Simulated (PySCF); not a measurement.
H8Al2N2, singlet, at a GFN2-xTB geometry (such geometries of metal compounds can be far from the true shape), atoms displaced at random by about 0.08 Å a coordinate; PBE/STO-3G, gradient in PySCF.

The PySCF input:
```python
from pyscf import gto, scf, dft

mol = gto.Mole()
mol.atom = '''
    Al    1.444439    0.010009   -0.061032
    Al   -1.487012   -0.029605   -0.009496
    N     0.079518    1.317706    0.205137
    H     0.020798    2.131593   -0.638602
    H     0.247109    1.816560    0.960978
    H     2.324299   -0.071553    1.090388
    H     2.103232   -0.126392   -1.574621
    N     0.063399   -1.419128    0.147829
    H    -0.158431   -2.186304   -0.451952
    H    -0.025650   -1.631127    1.096189
    H    -2.087181    0.195989    1.229448
    H    -2.079952   -0.055533   -1.462523
'''
mol.basis = 'sto-3g'
mol.charge = 0
mol.spin = 0
mol.verbose = 4
mol.build()

mf = dft.RKS(mol)
mf.xc = 'pbe'
mf.conv_tol = 1e-4
mf.kernel()
g = mf.nuc_grad_method()
grad = g.kernel()
```

Task: Write the output that PySCF gives for this input, abridged.

Result: 
```
PySCF version 2.14.0

[INPUT] verbose = 4
[INPUT] num. atoms = 12
[INPUT] num. electrons = 48
[INPUT] charge = 0
[INPUT] spin (= nelec alpha-beta = 2S) = 0
[INPUT] symmetry False subgroup None
[INPUT] Mole.unit = angstrom
[INPUT] Symbol           X                Y                Z      unit          X                Y                Z       unit  Magmom
[INPUT]  1 Al     1.444439000000   0.010009000000  -0.061032000000 AA    2.729594113641   0.018914268781  -0.115333764834 Bohr   0.0
[INPUT]  2 Al    -1.487012000000  -0.029605000000  -0.009496000000 AA   -2.810045423942  -0.055945341918  -0.017944839279 Bohr   0.0
[INPUT]  3 N      0.079518000000   1.317706000000   0.205137000000 AA    0.150267241973   2.490103452696   0.387652748015 Bohr   0.0
[INPUT]  4 H      0.020798000000   2.131593000000  -0.638602000000 AA    0.039302523939   4.028126979040  -1.206782882599 Bohr   0.0
[INPUT]  5 H      0.247109000000   1.816560000000   0.960978000000 AA    0.466968332915   3.432800888840   1.815985231732 Bohr   0.0
[INPUT]  6 H      2.324299000000  -0.071553000000   1.090388000000 AA    4.392288541600  -0.135215573391   2.060534689512 Bohr   0.0
[INPUT]  7 H      2.103232000000  -0.126392000000  -1.574621000000 AA    3.974532456421  -0.238846264336  -2.975602439989 Bohr   0.0
[INPUT]  8 N      0.063399000000  -1.419128000000   0.147829000000 AA    0.119806746571  -2.681763255702   0.279356323268 Bohr   0.0
[INPUT]  9 H     -0.158431000000  -2.186304000000  -0.451952000000 AA   -0.299391199641  -4.131515785041  -0.854065501449 Bohr   0.0
[INPUT] 10 H     -0.025650000000  -1.631127000000   1.096189000000 AA   -0.048471475095  -3.082383304383   2.071496990761 Bohr   0.0
[INPUT] 11 H     -2.087181000000   0.195989000000   1.229448000000 AA   -3.944200462396   0.370365533427   2.323320004394 Bohr   0.0
[INPUT] 12 H     -2.079952000000  -0.055533000000  -1.462523000000 AA   -3.930539632241  -0.104942160875  -2.763767920877 Bohr   0.0

nuclear repulsion = 216.115562562583
number of shells = 24
number of NR pGTOs = 108
number of NR cGTOs = 36
basis = sto-3g
ecp = {}

******** <class 'pyscf.dft.rks.RKS'> ********
method = RKS
initial guess = minao
damping factor = 0
level_shift factor = 0
DIIS = <class 'pyscf.scf.diis.CDIIS'>
diis_start_cycle = 1
diis_space = 8
diis_damp = 0
SCF conv_tol = 0.0001
SCF conv_tol_grad = None
SCF max_cycles = 50
direct_scf = True
direct_scf_tol = 1e-13
XC library pyscf.dft.libxc version 7.1.2
    S. Lehtola, C. Steigemann, M. J. T. Oliveira, and M. A. L. Marques,  SoftwareX 7, 1–5 (2018)
XC functionals = pbe
    J. P. Perdew, K. Burke, and M. Ernzerhof,  Phys. Rev. Lett. 77, 3865 (1996)
    J. P. Perdew, K. Burke, and M. Ernzerhof,  Phys. Rev. Lett. 78, 1396 (1997)
    J. P. Perdew, K. Burke, and M. Ernzerhof,  Phys. Rev. Lett. 77, 3865 (1996)
    J. P. Perdew, K. Burke, and M. Ernzerhof,  Phys. Rev. Lett. 78, 1396 (1997)
radial grids:
    Treutler-Ahlrichs [JCP 102, 346 (1995); DOI:10.1063/1.469408] (M4) radial grids

becke partition: Becke, JCP 88, 2547 (1988); DOI:10.1063/1.454033
pruning grids: <function nwchem_prune>
grids dens level: 3
symmetrized grids: False
atomic radii adjust function: <function treutler_atomic_radii_adjust>
small_rho_cutoff = 0
Set gradient conv threshold to 0.01
Initial guess from minao.
tot grids = 144632
init E= -591.238821343459
  HOMO = -0.333994897655525  LUMO = 0.052453567810281  gap/eV = 10.51580
cycle= 1 E= -591.359446151756  delta_E= -0.121  |g|= 0.697  |ddm|= 3.82
  HOMO = -0.0370711440167856  LUMO = 0.238259437009507  gap/eV = 7.49213
cycle= 2 E= -591.148344670891  delta_E= 0.211  |g|= 1.12  |ddm|= 2.19
  HOMO = -0.112574566486148  LUMO = 0.20650183764141  gap/eV = 8.68251
cycle= 3 E= -591.509972793157  delta_E= -0.362  |g|= 0.0654  |ddm|= 1.42
  HOMO = -0.120790040546532  LUMO = 0.217424549596541  gap/eV = 9.20329
cycle= 4 E= -591.51179580794  delta_E= -0.00182  |g|= 0.0213  |ddm|= 0.167
  HOMO = -0.120399548310656  LUMO = 0.216008259068413  gap/eV = 9.15412
cycle= 5 E= -591.511969895166  delta_E= -0.000174  |g|= 0.00339  |ddm|= 0.0376
  HOMO = -0.120459215177604  LUMO = 0.215284194026097  gap/eV = 9.13604
cycle= 6 E= -591.511973545879  delta_E= -3.65e-06  |g|= 0.00148  |ddm|= 0.00646
  HOMO = -0.120441788637681  LUMO = 0.215513269191871  gap/eV = 9.14180
Extra cycle  E= -591.511972544758  delta_E= 1e-06  |g|= 0.00236  |ddm|= 0.0052
converged SCF energy = -591.511972544758

******** <class 'pyscf.grad.rks.Gradients'> for <class 'pyscf.dft.rks.RKS'> ********
unit = Eh/Bohr
grid_response = False
--------------- RKS gradients ---------------
         x                y                z
0 Al     0.0094470859     0.0314805895     0.0653939542
1 Al    -0.0834563713     0.0019561930     0.0542288135
2 N     0.0475859812     0.0631597729     0.2218017925
3 H    -0.0069899926     0.0517246686    -0.0537379235
4 H    -0.0200073462    -0.0945455018    -0.1492253402
5 H    -0.0152771690    -0.0016136206    -0.0242770098
6 H     0.0214891160    -0.0084901524    -0.0404101164
7 N     0.0145021901    -0.1287523796     0.0518442069
8 H     0.0010590477     0.0468250929     0.0231820675
9 H     0.0039094362     0.0398877126    -0.0762471358
10 H     0.0352221275    -0.0002327194    -0.0505054950
11 H    -0.0074878369    -0.0013865203    -0.0220656118
----------------------------------------------
```
